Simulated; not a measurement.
Eu IV, configuration [Kr] 4d10 4f6 5s2 5p5 5d1 (not the ground configuration).

Calculated with a radial shooting solver on a logarithmic mesh with Libxc functionals: scalar-relativistic Kohn-Sham, exchange-only PBE, spin-unpolarised, spherical densities, finite nucleus; Fermi nuclear charge, rms radius 5.1115 fm.

Energy parts (hartree):
part                   energy
total             -10837.3478
kinetic            11612.4184
electron-nucleus  -26346.7325
Hartree             4134.3218
exchange            -237.3554

Orbitals (lengths in bohr, moments of r in powers of bohr; <r^-3> diverges for s and p1/2):
orbital  occ.  eigenvalue (hartree)      <r>      <r^2>  <r^-3>      <r^4>
1s          2             -1778.576  0.02232  0.0006793       -  1.225e-06
2s          2             -293.1008  0.09512    0.01068       -  0.0001961
2p          6             -261.3005  0.08389   0.008591   10780  0.0001459
3s          2             -65.46466   0.2496    0.07117       -   0.007645
3p          6             -55.56661   0.2480    0.07130    2245   0.008004
3d         10             -42.32606   0.2260    0.06003   303.9   0.006423
4s          2             -13.97219   0.5654     0.3607       -     0.1891
4p          6             -10.71124   0.5983     0.4071   498.9     0.2476
4d         10              -6.16533   0.6513     0.4919   56.38     0.3931
4f          6              -1.26249   0.8693     0.9703   7.534      2.375
5s          2              -2.71019    1.343      2.023       -      5.982
5p          5              -1.89545    1.546      2.698   73.21      10.98
5d          1              -0.91631    2.181      5.465   4.651      48.57

The highest occupied level is 5d at -24.934 eV. The density falls to 0.001 e/bohr^3 at r = 3.55 bohr. Summed over all electrons, <r^2> = 38.15 bohr^2, which gives a Langevin (diamagnetic) susceptibility term of -30.2 x 10^-6 cm^3/mol.

Cost: the run behind this took 0.13 s of wall time on one thread (processor not recorded).
